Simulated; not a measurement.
Cost and result up the ladder for Pd(dmpe)H2 (C₆H₁₈P₂Pd) (27 atoms). Total charge 0; singlet. Geometry: PBE0-D4/def2-SVP.

Cartesian coordinates in Å:
```
Pd -1.871 -0.213 0.559
P -0.535 -0.933 -1.193
C 0.030 -2.674 -1.083
C -0.995 -0.775 -2.957
C 1.060 0.027 -1.103
C 1.466 0.260 0.349
P 0.018 0.874 1.348
C 0.060 2.684 1.055
C 0.631 0.735 3.066
H 0.783 -2.915 -1.850
H -0.841 -3.334 -1.202
H 0.451 -2.859 -0.084
H -0.176 -1.077 -3.629
H -1.277 0.267 -3.165
H -1.876 -1.405 -3.148
H 0.866 0.990 -1.606
H 1.857 -0.477 -1.674
H 2.323 0.951 0.427
H 1.779 -0.690 0.816
H 1.039 3.122 1.305
H -0.177 2.889 0.001
H -0.722 3.157 1.667
H 1.601 1.240 3.204
H -0.113 1.181 3.741
H 0.729 -0.328 3.329
H -2.872 0.180 1.727
H -3.238 -0.875 0.100
```

The program on 6 threads of Intel Xeon on a shared host. Times are rough, and most runs start from the orbitals of an earlier one. ωB97M-V/def2-TZVP serves as the yardstick here, not as an exact answer. Differences are given only for rows in sets of like size (and for xTB, whose basis is part of the method), since another set adds its own error. Binding counts from free atoms at the same level (Pd singlet, P quartet, C triplet, H doublet; other spins of the atoms weren't run), without zero-point energy or a counterpoise term.

In the def2 sets Pd takes a core potential; there is no spin–orbit coupling. HSE06 is defined as in plane-wave codes, on full-range PBE exchange. Correlated methods freeze 16 core orbitals; core or outer-core shells of Pd are correlated, in sets that lack core-valence functions. The rows differ in basis, and correlated rows in double-zeta sets carry the largest basis error.

Correlated methods converge slowly with the basis, most of all in double-zeta sets.

```json
{"level": "PBE-D4/def2-SVP", "functions": "241", "wall time": "6.5 s", "binding energy per atom (eV)": "3.84", "difference from ωB97M-V/def2-TZVP (eV)": "–", "remarks": "–"}
{"level": "PBE0-D4/def2-SVP", "functions": "241", "wall time": "9.5 s", "binding energy per atom (eV)": "3.79", "difference from ωB97M-V/def2-TZVP (eV)": "–", "remarks": "–"}
{"level": "MP2/def2-SVP", "functions": "241", "wall time": "12 s", "binding energy per atom (eV)": "3.59", "difference from ωB97M-V/def2-TZVP (eV)": "–", "remarks": "test for broken spin undecided"}
{"level": "PBE-D4/def2-TZVP", "functions": "408", "wall time": "13 s", "binding energy per atom (eV)": "3.84", "difference from ωB97M-V/def2-TZVP (eV)": "0.07", "remarks": "–"}
{"level": "r2SCAN-D4/def2-TZVP (with forces)", "functions": "408", "wall time": "26 s", "binding energy per atom (eV)": "3.79", "difference from ωB97M-V/def2-TZVP (eV)": "0.03", "remarks": "–"}
{"level": "PBE0-D4/def2-TZVP", "functions": "408", "wall time": "26 s", "binding energy per atom (eV)": "3.78", "difference from ωB97M-V/def2-TZVP (eV)": "0.02", "remarks": "–"}
{"level": "HSE06-D4/def2-TZVP", "functions": "408", "wall time": "27 s", "binding energy per atom (eV)": "3.78", "difference from ωB97M-V/def2-TZVP (eV)": "0.02", "remarks": "–"}
{"level": "ωB97M-V/def2-TZVP", "functions": "408", "wall time": "51 s", "binding energy per atom (eV)": "3.76", "difference from ωB97M-V/def2-TZVP (eV)": "0.00", "remarks": "–"}
```
